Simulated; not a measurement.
Reactions of AlFH4Si (`F[SiH2][AlH2]`).

Isolated molecules relaxed with PBE0-D4/def2-TZVP; ΔE leaves out vibrations. CCSD(T)/CBS is the MP2 limit (def2-TZVPP, def2-QZVPP) plus CCSD(T) − MP2 in def2-TZVPP, frozen cores. This one scheme is used for every species. Double bonds are as drawn, so ΔE can hold a change between cis and trans. def2 core potentials past Kr. For Br, Ge, Te outer-core shells are correlated without core-valence functions, which leaves a few kJ/mol of doubt a bond. Scalar relativity is left out up to krypton. Each species was taken in one conformer, which may not be the lowest. Close contacts that the SMILES don't draw, and that count in the energies: Al···Te 2.86 Å in `O=C[Te][SiH2][AlH2]`.

Problem. Order these by ΔE at CCSD(T)/CBS, lowest first. (Estimate.)
A. `F[SiH2][AlH2]` + `O=C[TeH]` → `O=C[Te][SiH2][AlH2]` + H–F
B. `F[SiH2][AlH2]` + NH₃ → `[NH2][AlH2]` + `F[SiH3]`
C. `F[SiH2][AlH2]` + `FB(F)[SiH3]` → `F[B]([AlH2])[SiH3]` + `F[SiH2]F`
D. `F[SiH2][AlH2]` + `CC(C)CN` → `C[CH]([AlH2])CN` + `C[SiH2]F`
E. `F[SiH2][AlH2]` + `F/C=C1/C[SiH2]1` → `[AlH2]/[CH]=C1/C[SiH2]1` + `F[SiH2]F`
F. `F[SiH2][AlH2]` + `C[CH]([GeH3])Br` → `[AlH2][SiH2][GeH3]` + `CC(F)Br`
G. `F[SiH2][AlH2]` + `[SiH3]O[SiH](Cl)Cl` → `[AlH2][SiH2]O[SiH3]` + `F[SiH](Cl)Cl`
H. `F[SiH2][AlH2]` + H₂Te → `F[SiH2][TeH]` + `[AlH3]`

Solution. E (-59.7 kcal/mol), B (-26.3 kcal/mol), H (-16.8 kcal/mol), D (-7.6 kcal/mol), G (+2.5 kcal/mol), A (+4.6 kcal/mol), C (+9.7 kcal/mol), F (+35.0 kcal/mol).

Largest T1 diagnostic: 0.016, for `O=C[TeH]`.

Wall times of runs on species here (2 to 16 atoms): PBE0-D4/def2-TZVPP single point (24 runs), 0.15 to 6 s each; PBE0-D4/def2-TZVP vibrational analysis (19 runs), 1.2 s to 4.1 min each. They ran on 2 to 4 threads of various AMD EPYC, Arm Neoverse and Intel Xeon processors (where recorded). Some hosts were shared, so the times are rough. The program was a development build.
